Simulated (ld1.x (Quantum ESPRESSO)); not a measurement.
## Configuration tests for neptunium (Np) (PAW)

```
Element                 : neptunium (Np)
Generator               : ld1.x (Quantum ESPRESSO) 7.5
Type                    : PAW
Functional              : revPBE
Relativity              : fully relativistic
Frozen core             : [Xe] 4f14 5d10
Valence charge          : 15
Reference configuration : 5f4 6s2 6p6 6d0 7s0 7p0 (charge +3)
Partial waves           : 6s (bound): rcut 1.85, rcutus 2.20 bohr; 7s (bound, empty): rcut 1.85, rcutus 2.20 bohr; 6p (bound): rcut 2.25, rcutus 3.00 bohr; 7p (bound, empty): rcut 2.25, rcutus 3.00 bohr; 6d (bound, empty): rcut 1.90, rcutus 2.35 bohr; 6d channel at -1.3 Ry: rcut 1.90, rcutus 2.35 bohr; 5f (bound): rcut 1.00, rcutus 1.40 bohr; 5f channel at 2.4 Ry: rcut 1.00, rcutus 1.40 bohr
Local potential         : all-electron potential smoothed inside 1.25 bohr (lloc = -1)
Core correction         : Bessel-smoothed model core, default radius (core density twice the valence density)
Augmentation charge     : PSQ, radius 0.85 bohr
```

Open shells are filled in proportion to 2j + 1 (rel_dist='average').

Energies are relative to the spin-unpolarised reference configuration 5f4 6s2 6p6 6d0 7s0 7p0; without spin polarisation the order of configurations can differ from experiment.

| valence configuration | charge | ΔE all-electron (eV) | error AE − PS (meV) |
| --- | --- | --- | --- |
| 5f4 6s2 6p6 6d1 7s2 7p0 | 0 | -37.091 | -21 |
| 5f4 6s2 6p6 6d1 7s1 7p0 | +1 | -30.344 | -21 |
| 5f4 6s2 6p6 6d1 7s0 7p0 | +2 | -18.225 | -14 |
| 5f5 6s2 6p6 6d1 7s0 7p0 | +1 | -29.745 | -183 |
| 5f3 6s2 6p6 6d2 7s1 7p0 | +1 | -26.826 | -59 |
| 5f4 6s2 6p6 6d2 7s1 7p0 | 0 | -35.005 | -33 |
| 5f4 6s2 6p5 6d1 7s2 7p0 | +1 | -7.821 | -4.3 |

The ghost test of this file was not conclusive.

Run time: the run behind this took 6.6 s of wall time on one thread (processor not recorded).
